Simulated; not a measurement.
A nudged elastic band was laid between two geometries of Cl3HOZr + H4Si (11 atoms, charge 0, multiplicity 1).

Level of theory: RKS PBE-D4/def2-SVP.

```yaml
movable_images: 7
climbing_image: yes
spring: 5.0 eV/Å²
optimiser: quadratic models (default)
start_path: through a guess of the saddle point
force_threshold: 0.05 eV/Å
iteration_limit: 60
end_points: relaxed
```

First end point:

```xyz
11
Properties=species:S:1:pos:R:3
Zr -0.254 0.413 -0.019
O -0.705 0.567 1.814
H -0.887 0.598 2.764
Cl 2.045 0.811 -0.336
Cl -1.461 2.057 -1.187
Cl -0.886 -1.701 -0.859
Si 1.768 -2.918 1.350
H 0.763 -4.032 1.304
H 2.363 -2.688 -0.007
H 2.854 -3.257 2.332
H 1.085 -1.659 1.821
```

Last end point:

```xyz
11
Properties=species:S:1:pos:R:3
Zr 0.263 -0.240 -0.217
O 0.476 0.145 2.068
H -0.374 0.344 2.512
Cl 2.031 1.234 -0.664
Cl -1.941 0.494 0.340
Cl -0.087 -1.448 -2.194
Si 1.221 -2.575 0.901
H 0.117 -3.591 1.101
H 2.378 -3.289 0.246
H 1.691 -2.281 2.336
H 0.910 -0.601 2.547
```

(1) What changes between the two ends?

(2) What energy profile does the band end with?

(3) What is the geometry of the highest image?

(4) What are the harmonic wavenumbers there?

Results:

(1) Bonds broken: Si7–H11. Bonds formed: Zr1–Si7, O2–H11. Cl3HOZr + H4Si becomes Cl3H5OSiZr.

(2) It converged. The highest image is number 4 of 0 to 8, 37.8 kcal/mol above the first end and 13.3 kcal/mol above the last; the last end lies 24.5 kcal/mol above the first. A vibrational analysis at the climbing image gives one clearly imaginary mode, 1021i cm⁻¹: a first-order saddle point. The orbitals stay closed-shell, which can raise the energy where a bond breaks towards radicals; this wasn't checked here.

```json
{"image": "0", "path coordinate (Å)": "0.00", "energy (kcal/mol)": "0.0", "Si7–H11 (Å)": "1.51", "Zr1–Si7 (Å)": "4.13", "O2–H11 (Å)": "2.86"}
{"image": "1", "path coordinate (Å)": "0.74", "energy (kcal/mol)": "0.5", "Si7–H11 (Å)": "1.51", "Zr1–Si7 (Å)": "3.88", "O2–H11 (Å)": "2.52"}
{"image": "2", "path coordinate (Å)": "1.48", "energy (kcal/mol)": "3.9", "Si7–H11 (Å)": "1.51", "Zr1–Si7 (Å)": "3.61", "O2–H11 (Å)": "2.26"}
{"image": "3", "path coordinate (Å)": "2.22", "energy (kcal/mol)": "13.8", "Si7–H11 (Å)": "1.54", "Zr1–Si7 (Å)": "3.28", "O2–H11 (Å)": "1.93"}
{"image": "4", "path coordinate (Å)": "2.96", "energy (kcal/mol)": "37.8", "Si7–H11 (Å)": "1.90", "Zr1–Si7 (Å)": "2.98", "O2–H11 (Å)": "1.22"}
{"image": "5", "path coordinate (Å)": "3.56", "energy (kcal/mol)": "31.3", "Si7–H11 (Å)": "2.30", "Zr1–Si7 (Å)": "2.85", "O2–H11 (Å)": "1.00"}
{"image": "6", "path coordinate (Å)": "4.17", "energy (kcal/mol)": "26.5", "Si7–H11 (Å)": "2.57", "Zr1–Si7 (Å)": "2.78", "O2–H11 (Å)": "0.98"}
{"image": "7", "path coordinate (Å)": "4.77", "energy (kcal/mol)": "24.8", "Si7–H11 (Å)": "2.60", "Zr1–Si7 (Å)": "2.77", "O2–H11 (Å)": "0.99"}
{"image": "8", "path coordinate (Å)": "5.38", "energy (kcal/mol)": "24.5", "Si7–H11 (Å)": "2.59", "Zr1–Si7 (Å)": "2.76", "O2–H11 (Å)": "0.99"}
```

(3) 
```xyz
11
Properties=species:S:1:pos:R:3
Zr 0.237 -0.142 -0.070
O 0.240 0.231 2.031
H -0.558 0.392 2.573
Cl 2.162 0.820 -0.974
Cl -1.629 1.302 -0.227
Cl -0.552 -1.872 -1.456
Si 1.345 -2.552 1.276
H 0.372 -3.700 1.261
H 2.306 -2.707 0.121
H 2.173 -2.649 2.538
H 0.588 -0.931 1.906
```

(4) 1021i, 22, 81, 95, 109, 113, 121, 168, 183, 290, 325, 369, 379, 396, 409, 430, 450, 598, 812, 873, 903, 1030, 1522, 2124, 2135, 2167, 3692 cm⁻¹.

The run took 4.6 min on 4 threads of Arm Neoverse V2, with other jobs on the host, peak memory 0.25 GiB.
